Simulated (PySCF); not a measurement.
C₂H₅ClGeO, SMILES [Cl][GeH]1[CH2]O[CH2]1. Atoms are numbered in the order given.

```xyz
10

Cl    -2.0632    -0.4762     0.0000
Ge    -0.1025     0.4866     0.0000
C      1.3144    -0.3265     1.1470
O      2.1644    -0.4358     0.0000
C      1.3144    -0.3265    -1.1470
H     -0.3573     2.0092     0.0000
H      1.7945     0.2698     1.9385
H      1.0172    -1.3099     1.5560
H      1.0172    -1.3099    -1.5560
H      1.7945     0.2698    -1.9385
```
Charge 0, spin multiplicity 1.

Geometry: B3LYP-D3(BJ)/def2-SVP. This is a generated structure with no PubChem entry under its InChIKey; it may be hypothetical.

These are HF/def2-TZVP (PySCF) values and carry that method's errors.

Atomic charges (e):

```
atom  Mulliken  meta-Löwdin
----  --------  -----------
Cl1      -0.40        -0.37
Ge2          …         0.83
C3           …        -0.16
O4       -0.37        -0.46
C5           …        -0.16
H6        0.01        -0.09
H7           …         0.11
H8           …         0.10
H9           …         0.10
H10          …         0.11
```

**Question.** Some entries are withheld; supply them. (The exact figures need the calculation; the answer reports its results.)

**Answer.** 
- Ge2, Mulliken: 0.61
- C3, Mulliken: -0.15
- C5, Mulliken: -0.15
- H7, Mulliken: 0.12
- H8, Mulliken: 0.11
- H9, Mulliken: 0.11
- H10, Mulliken: 0.12
